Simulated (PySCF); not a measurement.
## Magnetic susceptibility: `C=C[C@H]1C(=O)OC=C1C#N`, C₇H₅NO₂

Molfile (atoms numbered from 1):
```
C7H5NO2
     RDKit          3D

 15 15  0  0  0  0  0  0  0  0999 V2000
    1.8125    1.0261   -0.0812 C   0  0  0  0  0  0  0  0  0  0  0  0
    1.3286   -0.0373   -0.6919 C   0  0  0  0  0  0  0  0  0  0  0  0
   -0.1081   -0.4919   -0.6437 C   0  0  1  0  0  0  0  0  0  0  0  0
   -0.1883   -1.8296    0.0952 C   0  0  0  0  0  0  0  0  0  0  0  0
    0.3691   -2.8505   -0.1568 O   0  0  0  0  0  0  0  0  0  0  0  0
   -1.0270   -1.6811    1.1642 O   0  0  0  0  0  0  0  0  0  0  0  0
   -1.5137   -0.4132    1.1772 C   0  0  0  0  0  0  0  0  0  0  0  0
   -1.0505    0.3468    0.1745 C   0  0  0  0  0  0  0  0  0  0  0  0
   -1.3670    1.6842   -0.0959 C   0  0  0  0  0  0  0  0  0  0  0  0
   -1.6132    2.7782   -0.3351 N   0  0  0  0  0  0  0  0  0  0  0  0
    1.2018    1.6962    0.5008 H   0  0  0  0  0  0  0  0  0  0  0  0
    2.8547    1.2809   -0.1586 H   0  0  0  0  0  0  0  0  0  0  0  0
    1.9644   -0.6958   -1.2665 H   0  0  0  0  0  0  0  0  0  0  0  0
   -0.4648   -0.6270   -1.6718 H   0  0  0  0  0  0  0  0  0  0  0  0
   -2.2029   -0.1781    1.9677 H   0  0  0  0  0  0  0  0  0  0  0  0
  1  2  2  0
  2  3  1  0
  3  4  1  0
  4  5  2  0
  4  6  1  0
  6  7  1  0
  7  8  2  0
  8  9  1  0
  9 10  3  0
  8  3  1  0
  1 11  1  0
  1 12  1  0
  2 13  1  0
  3 14  1  6
  7 15  1  0
M  END
```

Method: GIAO KT3/pcSseg-1 magnetisability, rotational g tensor and spin-rotation constants, non-relativistic, gas phase in PySCF 2.14.0. Geometry: GFN2-xTB.

Problem. What are the magnetisability and the molar susceptibility?

Solution. Isotropic -1093 × 10⁻³⁰ J/T², or -65.8 × 10⁻⁶ cm³/mol; principal values -1249, -1128, -902 × 10⁻³⁰ J/T², anisotropy 305 × 10⁻³⁰ J/T² (root of half the summed squared differences of the principal values). The susceptibility is in cgs units.

Problem. Split it along the inertial axes a, b, c into diamagnetic and paramagnetic parts about the centre of mass, with the quadrupole moment.

Solution. 
| axis | χ (10⁻⁶ cm³/mol) | diamagnetic (10⁻⁶ cm³/mol) | paramagnetic (10⁻⁶ cm³/mol) | summed x² of all electrons (Å²) | quadrupole Θ (D Å) |
| --- | --- | --- | --- | --- | --- |
| a | -66.5 | -644.3 | 577.8 | 214.3 | -27.18 |
| b | -59.9 | -1043.2 | 983.3 | 120.3 | +16.69 |
| c | -71.1 | -1419.4 | 1348.3 | 31.6 | +10.49 |

Anisotropies 2χaa − χbb − χcc = -1.9 and 2χbb − χaa − χcc = +17.7 × 10⁻⁶ cm³/mol. Θ is traceless in Buckingham's convention.

Problem. And the rotational g tensor?

Solution. 
```csv
axis,rotational constant (GHz),g,nuclear part,electronic part
a,2.2138,-0.0262,0.5747,-0.6009
b,1.1875,-0.0321,0.5164,-0.5485
c,0.8612,-0.0173,0.5282,-0.5455
```
Asymmetric top; isotopes 12C, 1H, 14N, 16O; no vibrational averaging.

Run time: the PySCF run behind this (15 atoms in its input) took 52 s on one thread of Arm Neoverse V1, with a peak memory of 0.69 GiB. The host was shared, so the time is rough.
